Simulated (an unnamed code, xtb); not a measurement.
Final energies of GeC(CH3)2, multiplicity 1 in kcal/mol relative to the start "two intended bridges, planar ring", each level at its own relaxed geometry (xtb for GFN2-xTB, else the unnamed code in def2-TZVP; the unnamed code runs restricted). Saddle points were followed down their imaginary modes. An optimiser finds the nearest stationary point, so a lower structure may exist.

The structure taken as zero, at B3LYP (VWN5)-D3(BJ)/def2-TZVP:

```xyz
10

Ge    -0.0619     0.4252    -2.3788
C     -0.0151     0.1005    -0.5898
C      1.2723     0.0503     0.1861
H      1.2754     0.8009     0.9865
H      1.3998    -0.9270     0.6685
H      2.1574     0.2277    -0.4316
C     -1.2617    -0.1368     0.2173
H     -2.1781    -0.0936    -0.3783
H     -1.2319    -1.1208     0.7019
H     -1.3561     0.6074     1.0182
```
Charge 0, spin multiplicity 1.

```
start                                                                                                                               ends at B3LYP (VWN5)-D3(BJ) as  GFN2-xTB  B3LYP (VWN5)-D3(BJ)
---------------------------------  -------------------------------------------------------------------------------------------------------------------------------  --------  -------------------
linear                             network as at the start; three-dimensional, 9 bonds (1 C with 2 neighbours, 2 C with 4 neighbours, 1 Ge with 2 neighbours) (Cs)      44.9                 36.0
two intended bridges, planar ring              three-dimensional, 9 bonds (1 C with 3 neighbours, 2 C with 4 neighbours, 1 Ge with 1 neighbour) C[C](C)=[Ge] (C2v)       0.0                  0.0
```

two intended bridges, planar ring at B3LYP (VWN5)-D3(BJ): The multiplicity was held at 1; other spin states were not compared, and one may lie lower.

The linear start is the chain H3C–Ge–C–CH3, with one methyl on Ge and one on C. At B3LYP (VWN5)-D3(BJ) the straight chain is a saddle point; at both levels the energy given is that of the bent chain.

These singlets are restricted; the higher structures may have open shells.
